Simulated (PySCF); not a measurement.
Species: Ga(THT)H3, C4H11GaS.
Bonds: Ga1–S2, S2–C3, S2–C6, C3–C4, C4–C5, C5–C6. Hydrogens: H15, H16, H17 on Ga1; H7, H8 on C3; H9, H10 on C4; H11, H12 on C5; H13, H14 on C6.

Computed, not measured: PBE0-D3(BJ)/def2-SVP geometry optimisation, gas phase in PySCF 2.14.0.

Some entries are withheld. Bonds in one row agree within 0.01 Å.

```csv
coordinate,value
Ga1–S2,?
"Ga1–H15, Ga1–H16, Ga1–H17",1.582 Å
"S2–C3, S2–C6",?
"C3–C4, C5–C6",?
C3–H7 and 3 like bonds,1.099 Å
C4–C5,?
C4–H9 and 3 like bonds,1.101 Å
Ga1–S2–C3,101.4°
C3–S2–C6,?
S2–C3–C4,?
C3–C4–C5,?
```

**Question.** Fill in the missing values.

**Answer.** 
- Ga1–S2 = 2.502 Å (ends: gallium bonded to S and 3 H; sulfur bonded to 2 C and Ga); 0.23 Å above the sum of covalent radii, 2.27 Å.
- S2–C3, S2–C6 = 1.837 Å (ends: sulfur bonded to 2 C and Ga; carbon bonded to C, S and 2 H); 0.03 Å above the sum of covalent radii, 1.81 Å.
- C3–C4, C5–C6 = 1.522 Å (ends: carbon bonded to C, S and 2 H; carbon bonded to 2 C and 2 H); equal to the sum of covalent radii, 1.52 Å.
- C4–C5 = 1.524 Å (both ends carbon bonded to 2 C and 2 H); equal to the sum of covalent radii, 1.52 Å.
- C3–S2–C6 = 94.1°, at the sulfur bonded to 2 C and Ga; the outer atoms are 2.688 Å apart.
- S2–C3–C4 = 105.8°, at the carbon bonded to C, S and 2 H; the outer atoms are 2.687 Å apart.
- C3–C4–C5 = 106.7°, at the carbon bonded to 2 C and 2 H; the outer atoms are 2.443 Å apart.

Radii are Cordero's, carbon taken as 0.76, 0.73 or 0.69 Å for four, three, and two or fewer neighbours.

Stationary, but not proved a minimum. One conformer, not necessarily the lowest (Ga1–S2–C3–C4 -116°, Ga1–S2–C6–C5 89°, S2–C3–C4–C5 38°, C3–C4–C5–C6 -49°, C4–C5–C6–S2 38°).

The PBE0-D3(BJ)/def2-SVP geometry optimisation behind this (17 atoms in its input) took 2.2 min on one thread of Arm Neoverse V1, with a peak memory of 0.66 GiB. The host was shared with other jobs, which can slow a run.
